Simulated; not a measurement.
The numbers below are computed, except where a source is named.
Question: Successive ionisation energies (eV) of one element, from differences of total energies of ions in their ground configurations, starting at charge 44: 2414.0, 2481.0, 2548.1, 2615.5, 2683.0, 2775.6, 2845.7, 2916.0, 2986.5, 3057.1, 3454.3, 3523.1, 3589.8, 3685.1, 3755.2, 3823.2, 4244.5, 4326.4, 7053.5, 7215.3, 7377.8, 7540.7. Code: a radial shooting solver on a logarithmic mesh with Libxc functionals. Model: scalar-relativistic Kohn-Sham, r2SCAN, spin-polarised, spherical densities, finite nucleus; open shells are filled with parallel spins first (spin-orbit coupling, left out, can overturn this in heavy ions); meta-GGA in the generalised Kohn-Sham scheme; Fermi nuclear charge, rms radius 5.7848 fm. Which element is it?

Answer: Thorium (Z = 90). The first species listed is Th44+ in [Kr] 4d10, the last Th65+ in [Ar] 3d7.

Cost: 23 timed runs behind this took 0.08 to 0.12 s of wall time each (median 0.11 s), on one thread (processor not recorded).
